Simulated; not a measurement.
Input (r2SCAN/def2-TZVPD):

Input:
```yaml
crystal:
  periodic: [false, false, false]
  atoms:
    - {symbol: Pb, position_ang: [0.02086656, 0.01693308, 1.04302313]}
    - {symbol: I, position_ang: [1.18065540, -2.06159459, -0.79755337]}
    - {symbol: I, position_ang: [-1.21293952, 2.03539625, -0.81618054]}
basis:
  gaussian:
    orbitals: def2-TZVPD
hamiltonian:
  xc: {name: r2SCAN}
total_charge: -1
magnetization: {spin_polarized: true, initial_magnetization: 1}
output: {forces: true}
```

End of the output:

```
1224 factors; their error is unknown
mean field: 0.88 GiB planned
mean field evaluation 1: about -21464.4319 eV, gradient 9.2e0 eV
mean field evaluation 2: about -21464.2261 eV, gradient 1.3e1 eV
mean field evaluation 4: about -21464.7215 eV, gradient 4.1e-1 eV
mean field evaluation 8: about -21464.6967 eV, gradient 3.4e-2 eV
mean field evaluation 16: about -21464.6967 eV, gradient 4.2e-5 eV
mean field -21464.69668942 eV, -788.8130540422 hartree, gradient 3.8e-5 eV, S^2 0.755621; 3 other end points of the search recorded, 0 dependent functions left out
the calculation of the forces begins
reference -21464.69672834 eV, -788.8130554725 hartree; 37, 36 occupied and 137, 138 virtual orbitals, 1224 factors
Total energy: -21464.69672834 eV, -788.8130554725 hartree
Atom 0 at     0.020867     0.016933     1.043023 Å, force    -0.003873    -0.003143    -0.193604 eV/Å
Atom 1 at     1.180655    -2.061595    -0.797553 Å, force    -0.063904     0.114267     0.096290 eV/Å
Atom 2 at    -1.212940     2.035396    -0.816181 Å, force     0.067777    -0.111124     0.097315 eV/Å
Dipole moment:     0.013981     0.011346     0.698856 e Å
```
